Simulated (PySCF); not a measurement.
Method: PySCF with PBE-D3(BJ)/def2-TZVP // PBE0-D3(BJ)/def2-SVP. Gas-phase values, no solvent. One relaxed conformer stands for a flexible species; it need not be the lowest. Excitations are Tamm–Dancoff values on a coarser integration grid. The basis has no diffuse functions, so Rydberg states are missing or too high.

Reference species (SMILES): `C[N](C)[In]([I])[N](C)C` (C–N–In–I torsion -178°, I–In–N–C torsion 2°) (neutral, multiplicity 1).

```
Quantity               Result
-------------------  --------
T1 excitation (TDA)   2.24 eV
HOMO                 -4.71 eV
HOMO–LUMO gap         2.39 eV
S1 excitation (TDA)   2.54 eV
```

Changed species: `[N]([In]([N](C)C)[N](C)C)(C)C` (0 of 3 N(CH3)2 replaced by I; the reference has 1 of 3 N(CH3)2 replaced by I).

**Question.** Predict the effect on the T1 excitation (TDA), HOMO, HOMO–LUMO gap and S1 excitation (TDA).

**Answer.** the T1 excitation (TDA) rises by 0.38 eV, to 2.62 eV; the HOMO rises by 0.32 eV, to -4.39 eV; the HOMO–LUMO gap rises by 0.39 eV, to 2.78 eV; the S1 excitation (TDA) rises by 0.40 eV, to 2.94 eV.
